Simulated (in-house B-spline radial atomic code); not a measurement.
Ionisation energies along the 107-electron series, configuration [Rn] 5f14 6d5 7s2, as differences of self-consistent energies. Dirac energy differences include first-order Breit, QED and recoil terms. NIST's values go from ground level to ground level; the uncertainty of those that are theory runs from under 0.1 % in few-electron ions to several per cent in heavy many-electron ones. Computed with a radial B-spline atomic code at the basis-set limit: Dirac-Hartree-Fock, average of the configuration, finite nuclei.

For ions that NIST doesn't list, the configuration is carried over from the isoelectronic series.

| ion | configuration after | ionisation energy (eV) | IE/(q+1)² (eV) | -ε less Coulomb ΔSCF (eV) | Breit and QED recoil part (eV) | tabulated value (eV) | computed minus tabulated (eV) |
| --- | --- | --- | --- | --- | --- | --- | --- |
| Bh | [Rn] 5f14 6d4 7s2 | 7.17 | 7.1732 | - | 0.032373 | 7.7 | -0.53 |
| Hs+ | [Rn] 5f14 6d5 7s1 | 17.54 | 4.3856 | 0.40933 | -0.072919 | 18.2 | -0.66 |
| Mt2+ | [Rn] 5f14 6d5 7s1 | 27.80 | 3.0889 | 0.36694 | -0.095849 | - | - |
| Ds3+ | [Rn] 5f14 6d5 7s1 | 39.29 | 2.4555 | 0.34462 | -0.12119 | - | - |
| Rg4+ | [Rn] 5f14 6d5 7s1 | 51.90 | 2.0761 | 0.33214 | -0.14878 | - | - |
| Cn5+ | [Rn] 5f14 6d5 7s1 | 65.57 | 1.8215 | 0.32512 | -0.17848 | - | - |
| Fl7+ | [Rn] 5f14 6d5 7s1 | 95.94 | 1.499 | 0.32005 | -0.24425 | - | - |

Where a p, d or f electron is removed, the computed value is a mean over both j, so it misses the tabulated one by a part of the spin-orbit splitting; averaging over terms and missing correlation add to the gap, relatively most at low charge.

Cost: 14 timed runs behind this took 1.7 to 2.7 s of wall time each (median 2.2 s), on one thread (processor not recorded).
